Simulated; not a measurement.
CH5BSi, SMILES `B[Si]C` (charge 0, multiplicity 3).

Cartesian coordinates (Å):
SMILES: B[Si]C
```xyz
8

B      1.8717    -0.2291    -0.0887
Si     0.0633    -0.8953     0.1069
C     -1.4554     0.1247    -0.3663
H      2.8172    -0.8807     0.2143
H      1.9857     0.8752    -0.5314
H     -1.1314     1.0782    -0.7915
H     -2.0815     0.3247     0.5058
H     -2.0696    -0.3977    -1.1024
```
Charge 0, spin multiplicity 3.

### Question
Give the CASSCF energy, the corrected energy and the weight of the reference for frozen-core fic-MRCISD+Q@CASSCF(2e,2o)/cc-pVTZ // B3LYP-D3(BJ)/def2-TZVP.

### Answer

```json
{
  "CASSCF energy": "-354.3451 Ha",
  "corrected_energy": "-354.7595 Ha",
  "weight_of_the_reference": "0.877"
}
```
